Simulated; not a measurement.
Reaction R1 + R2 → P1, each structure at its B3LYP-D3(BJ)/def2-TZVP stationary point, reached from a drawn start (curvature not checked).
P1, H2O3S (SMILES O.O=[S+][O-]) (charge 0, multiplicity 1):
```xyz
6

O      1.23456    -1.42341     0.48283
S     -0.00003    -1.45013    -0.25964
O     -1.23436    -1.42317     0.48327
O     -0.00012     1.24086    -0.57276
H      0.76928     1.52812    -0.06711
H     -0.76933     1.52772    -0.06659
```
R1: H2O (SMILES O), charge 0, multiplicity 1.
R2: SO2 (SMILES O=S=O), charge 0, multiplicity 1.

P less R. No zero-point or thermal terms. One arrangement of each flexible species, with no search for the lowest. No counterpoise correction.

Correlated levels freeze the cores.

Programs: an electronic-structure code (Gaussian basis) for Hartree–Fock, density functionals and correlated methods. No computed number here is a measurement.

Total energies in hartree:

| structure | PBE/def2-TZVPPD | PBE0/def2-TZVPPD | CCSD(T)/aug-cc-pV(T+d)Z |
|---|---|---|---|
| P1 | -624.795345 | -624.804238 | -624.355501 |
| R1 | -76.383563 | -76.383289 | -76.342293 |
| R2 | -548.405220 | -548.414278 | -548.006210 |

Work out the reaction energy at each level in kJ/mol (1 hartree = 2625.49964 kJ/mol), and say how far PBE/def2-TZVPPD lies from CCSD(T)/aug-cc-pV(T+d)Z.


- PBE/def2-TZVPPD: (-624.795345) − (-76.383563) − (-548.405220) = -0.006562 hartree = -17.2 kJ/mol
- PBE0/def2-TZVPPD: (-624.804238) − (-76.383289) − (-548.414278) = -0.006671 hartree = -17.5 kJ/mol
- CCSD(T)/aug-cc-pV(T+d)Z: (-624.355501) − (-76.342293) − (-548.006210) = -0.006998 hartree = -18.4 kJ/mol
PBE/def2-TZVPPD less CCSD(T)/aug-cc-pV(T+d)Z, from the unrounded energies: 1.1 kJ/mol. CCSD(T)/aug-cc-pV(T+d)Z is the level counted from, the highest shown, and no exact or measured value.

The program is a code for electronic structure.
